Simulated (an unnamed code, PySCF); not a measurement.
Molecule: C$_{3}$H$_{7}$O, net charge 1, singlet state. It need not be the lowest isomer of its formula. 
Structure (B3LYP-D3(BJ)/def2-TZVP (unnamed code) minimum search):
SMILES: CCC=[OH+]
```xyz
11

C     -1.5399     0.0392     0.0917
C     -0.3619    -0.3754    -0.7785
C      0.9653    -0.1160    -0.2478
O      1.2076     0.4210     0.8677
H     -1.5489    -0.4931     1.0457
H     -1.5540     1.1166     0.2719
H     -2.4705    -0.2075    -0.4151
H     -0.3706     0.0957    -1.7763
H     -0.3656    -1.4490    -1.0337
H      1.8656    -0.3796    -0.8022
H      0.4018     0.6622     1.3748
```
Charge +1, spin multiplicity 1.

Total electronic energies in hartree. Correlated levels leave the core frozen unless marked. No spin-orbit coupling. No relativistic terms. CBS marks a two-point X^-3 extrapolation of the correlation energy; Hartree-Fock from the larger set. The bracket is a focal-point correction in the basis named.

```json
[
 {"level": "HF/6-31G", "program": "unnamed code", "energy (Eh)": "-192.17267"},
 {"level": "SVWN5/def2-TZVPD", "program": "unnamed code", "energy (Eh)": "-191.87773"},
 {"level": "SVWN5/def2-TZVPD", "program": "PySCF", "energy (Eh)": "-191.87784"},
 {"level": "PBE/def2-TZVPD", "program": "unnamed code", "energy (Eh)": "-193.28952"},
 {"level": "revPBE/def2-TZVPD", "program": "unnamed code", "energy (Eh)": "-193.47750"},
 {"level": "PBE0/def2-TZVP", "program": "unnamed code", "energy (Eh)": "-193.30616"},
 {"level": "TPSSh-D4/def2-TZVPD", "program": "PySCF + dftd4", "energy (Eh)": "-193.55182"},
 {"level": "wB97X-V/def2-TZVPD", "program": "unnamed code", "energy (Eh)": "-193.47380"},
 {"level": "B2PLYP-D4/def2-TZVPD", "program": "unnamed code + dftd4", "energy (Eh)": "-193.36940"},
 {"level": "CCSD/STO-3G", "program": "unnamed code", "energy (Eh)": "-190.16885"},
 {"level": "CCSD(T)/6-31G", "program": "unnamed code", "energy (Eh)": "-192.60475"},
 {"level": "CCSD(T)/6-31G*", "program": "unnamed code", "energy (Eh)": "-192.87444"},
 {"level": "CCSD(T)/cc-pwCVTZ", "program": "unnamed code", "energy (Eh)": "-193.15094"},
 {"level": "RI-MP2/CBS(cc-pVTZ,cc-pVQZ)+[CCSD(T)-MP2]/cc-pVDZ", "program": "unnamed code", "energy (Eh)": "-193.2356"},
 {"level": "RI-MP2/CBS(cc-pVTZ,cc-pVQZ)+[CCSD(T)-MP2]/cc-pVTZ", "program": "unnamed code", "energy (Eh)": "-193.2369"}
]
```

Totals of different functionals don't rank their quality; only differences between species are comparable.
